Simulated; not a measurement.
Results of a calculation; reference values are marked as such.
Question: Fl I, configuration [Rn] 5f14 6d10 7s1 7p3 (a chosen configuration; the ground configuration is not known). Code: a radial shooting solver on a logarithmic mesh with Libxc functionals. Model: scalar-relativistic Kohn-Sham, MS2 meta-GGA, spin-unpolarised, spherical densities, finite nucleus; meta-GGA in the generalised Kohn-Sham scheme; Fermi nuclear charge, rms radius 6.1 fm (estimated from 0.836 A^(1/3) + 0.57 fm). Some entries of the table are withheld. Estimate them.

| orbital | occ. | eigenvalue (hartree) | <r^2> (bohr^2) |
|---|---|---|---|
| 1s | 2 | -7420.795 | 0.0001317 |
| 2s | 2 | -1525.263 | (1) |
| 2p | 6 | -1130.073 | 0.002034 |
| 3s | 2 | -410.9036 | 0.01248 |
| 3p | 6 | -305.7085 | 0.01526 |
| 3d | 10 | -244.2350 | (2) |
| 4s | 2 | -118.6885 | 0.05571 |
| 4p | 6 | -84.68285 | 0.07147 |
| 4d | 10 | -61.26734 | 0.07727 |
| 4f | 14 | -39.89945 | 0.06957 |
| 5s | 2 | -31.40951 | 0.2140 |
| 5p | 6 | -20.09635 | 0.2895 |
| 5d | 10 | -11.51316 | 0.3696 |
| 6s | 2 | -6.03831 | 0.8701 |
| 5f | 14 | -3.70592 | 0.5238 |
| 6p | 6 | -2.93630 | 1.365 |
| 6d | 10 | -0.70838 | 2.683 |
| 7s | 1 | -0.62513 | 5.156 |
| 7p | 3 | -0.14979 | (3) |

Answer: 
(1) 2s <r^2> (bohr^2): 0.001909
(2) 3d <r^2> (bohr^2): 0.01310
(3) 7p <r^2> (bohr^2): 13.22

The run behind this needed 0.17 s of wall time on one thread of Arm Neoverse V2. The host was shared, so the time is rough.
